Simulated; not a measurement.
Results of a calculation; reference values are marked as such.
Dispersion coefficients C6 (hartree bohr^6) between ground-configuration atoms and ions, from the Casimir-Polder integral (3/pi) of alpha_A(iw) alpha_B(iw). Level of theory: scalar-relativistic Kohn-Sham, LDA (Slater exchange, Perdew-Wang correlation), spin-polarised, spherical densities, finite nucleus; open shells are filled with parallel spins first (spin-orbit coupling, left out, can overturn this in heavy ions); Fermi nuclear charge, rms radius of each element as measured or else 0.836 A^(1/3) + 0.57 fm (a radial shooting solver on a logarithmic mesh with Libxc functionals). Response by self-consistent Sternheimer equations with the Hartree and adiabatic LDA kernel, the relativistic mass of each level held fixed and spin-orbit coupling left out. For heavy and open-shell atoms this level of theory can miss by tens of per cent.

C6       Cu    Lr+   Ba3+     Nb   Co2+    Es+   Sb2+
Cu    249.7
Lr+   338.4  466.9
Ba3+  94.77  139.2  52.01
Nb    490.9  656.6  176.4  975.2
Co2+  42.78  63.02  23.70  79.48  10.92
Es+   318.5  437.3  129.6  621.3  58.83  411.5
Sb2+  142.7  203.3  68.03  270.6  30.80  189.1  94.13

Static polarisabilities (bohr^3): Cu ([Ar] 3d10 4s1) 39.11, Lr+ ([Rn] 5f14 7s2) 45.87, Ba3+ ([Kr] 4d10 5s2 5p5) 8.263, Nb ([Kr] 4d4 5s1) 88.10, Co2+ ([Ar] 3d7) 3.799, Es+ ([Rn] 5f11 7s1) 47.07, Sb2+ ([Kr] 4d10 5s2 5p1) 15.06. The combination rule 2 Ca Cb / ((alpha_b/alpha_a) Ca + (alpha_a/alpha_b) Cb) gives 621.6 for Es+-Nb, against 621.3 from the integral.

Cost: 7 timed runs behind this took 0.52 to 1.9 s of wall time each (median 0.99 s), on one thread (processor not recorded).
